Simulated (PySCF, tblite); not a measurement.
Isomers of C6H11NOSi. Method: GFN2-xTB as coded in tblite; computed harmonic values from a numerical Hessian at the method's own geometry, unscaled. Against measured fundamentals such values can be off by several per cent, at times by over 20. Modes of hydrogen on silicon can be 10 to 20 % off. One conformer each.

Electronic energies: PBE0/pcSseg-1 single points on the GFN2-xTB geometries (PySCF, gas phase).

```json
{"SMILES": "C[C@@H]([SiH3])[C@@](C)(C#N)C=O", "electronic energy, lowest = 0 (kcal/mol)": "0.0"}
{"SMILES": "[H]/N=C/[C@@H]1C=C(OC)C[SiH2]1", "electronic energy, lowest = 0 (kcal/mol)": "1.7"}
{"SMILES": "C=C/C=N/[SiH2]C(=C)OC", "electronic energy, lowest = 0 (kcal/mol)": "15.7"}
{"SMILES": "C[C@@H](O)[C@H]1[SiH2]C[C@H]1C#N", "electronic energy, lowest = 0 (kcal/mol)": "0.3"}
{"SMILES": "C#C[C@@H](C)N(C)C(=O)[SiH3]", "electronic energy, lowest = 0 (kcal/mol)": "25.1"}
{"SMILES": "C/C(CC(N)=O)=C1/C[SiH2]1", "electronic energy, lowest = 0 (kcal/mol)": "1.3"}
```

Q: How do GFN2-xTB zero-point energies change the relative energies?

A: 
```csv
SMILES,ZPE (kcal/mol),of it from modes above 1550 cm⁻¹,electronic (kcal/mol),"with ZPE, lowest = 0 (kcal/mol)",lowest mode (cm⁻¹),rings
C[C@@H]([SiH3])[C@@](C)(C#N)C=O,94.9,49.9,0.0,0.0,48,0
C[C@@H](O)[C@H]1[SiH2]C[C@H]1C#N,97.4,49.2,0.3,2.8,36,1
C/C(CC(N)=O)=C1/C[SiH2]1,96.5,52.0,1.3,2.9,6,1
[H]/N=C/[C@@H]1C=C(OC)C[SiH2]1,97.0,50.0,1.7,3.8,32,1
C=C/C=N/[SiH2]C(=C)OC,94.8,52.5,15.7,15.6,22,0
C#C[C@@H](C)N(C)C(=O)[SiH3],94.2,50.2,25.1,24.4,43,0
```

The zero-point energies span 3.2 kcal/mol, from `C#C[C@@H](C)N(C)C(=O)[SiH3]` to `C[C@@H](O)[C@H]1[SiH2]C[C@H]1C#N`. The order is unchanged.

Q: And how do the electronic energies of GFN2-xTB itself compare?

A: `C[C@@H]([SiH3])[C@@](C)(C#N)C=O` 1.0; `C[C@@H](O)[C@H]1[SiH2]C[C@H]1C#N` 2.5; `C/C(CC(N)=O)=C1/C[SiH2]1` 7.6; `[H]/N=C/[C@@H]1C=C(OC)C[SiH2]1` 0.0; `C=C/C=N/[SiH2]C(=C)OC` 8.6; `C#C[C@@H](C)N(C)C(=O)[SiH3]` 3.1 kcal/mol, lowest = 0. Against the energies above, taken from the same isomer `C[C@@H]([SiH3])[C@@](C)(C#N)C=O`, the largest difference is 23.0 kcal/mol.

Q: What do entropy and thermal enthalpy add at 298.15 K and 1 bar (rigid rotor, harmonic oscillator, one conformer each)?

A: 
```tsv
SMILES	point group	symmetry number	S (cal/(mol K))	H − H(0) (kcal/mol)	ZPE + H − H(0) − TS (kcal/mol)
C[C@@H]([SiH3])[C@@](C)(C#N)C=O	C1	1	106.7	8.13	71.2
C[C@@H](O)[C@H]1[SiH2]C[C@H]1C#N	C1	1	102.0	7.44	74.4
[H]/N=C/[C@@H]1C=C(OC)C[SiH2]1	C1	1	101.8	7.27	73.9
C#C[C@@H](C)N(C)C(=O)[SiH3]	C1	1	108.0	8.29	70.3
```

Not tabulated: `C/C(CC(N)=O)=C1/C[SiH2]1` (lowest mode only 6 cm⁻¹); `C=C/C=N/[SiH2]C(=C)OC` (lowest mode only 22 cm⁻¹).

Wall-clock times with 20 atoms in the input: PBE0/pcSseg-1 NMR shielding in PySCF (6 runs), 33 s to 1.7 min each. They ran on one thread of Arm Neoverse N1 or Arm Neoverse V2. The times give a sense of scale. The hosts were shared with other jobs.
